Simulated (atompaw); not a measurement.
## LDA (PW92) PAW (atompaw) dataset for H (Z = 1), scalar-relativistic all-electron reference.

```
Element                 : H (Z = 1)
Generator               : atompaw 4.2.0.5
Type                    : PAW
Functional              : LDA (PW92)
Relativity              : scalar-relativistic
Frozen core             : none
Valence charge          : 1
Reference configuration : 1s1
Partial waves           : 1s (bound): rc 0.90 bohr; 1s channel at 1.2 Ry: rc 0.90 bohr; 2p channel at 0.3 Ry: rc 0.90 bohr; 2p channel at 2.15 Ry: rc 0.90 bohr
Local potential         : bessel scheme, radius 0.80 bohr
Core correction         : none
Augmentation charge     : besselshape compensation charge, radius 0.70 bohr; PAW radius 0.90 bohr; waves and projectors: custom rrkj vanderbiltortho
```

All-electron outer shells of the reference configuration (LDA (PW92), scalar-relativistic, ld1.x):

```
shell  level (eV)  outermost node (bohr)  outermost maximum (bohr)
   1s       -6.35                      –                      1.05
```

(1) Estimate the cutoffs (Ry, on a coarse ladder) from which the occupation-weighted sum of valence levels, in a spherical-Bessel basis at the reference potential, stays within 10 and 1 mRy of its value at 400 Ry.

(2) Does the potential have ghost states?

(3) Is the overlap operator S = 1 + Σ q|β⟩⟨β| positive definite (Bessel basis up to 400 Ry)?

## Answers

(1) 21 Ry and 40 Ry.

(2) No extra level below or beside the all-electron valence levels (s, p, d, f tested).

(3) Yes: its lowest eigenvalue is 0.99 (s channel).

Timing: the atompaw run behind this took 0.25 s on one thread (processor not recorded).
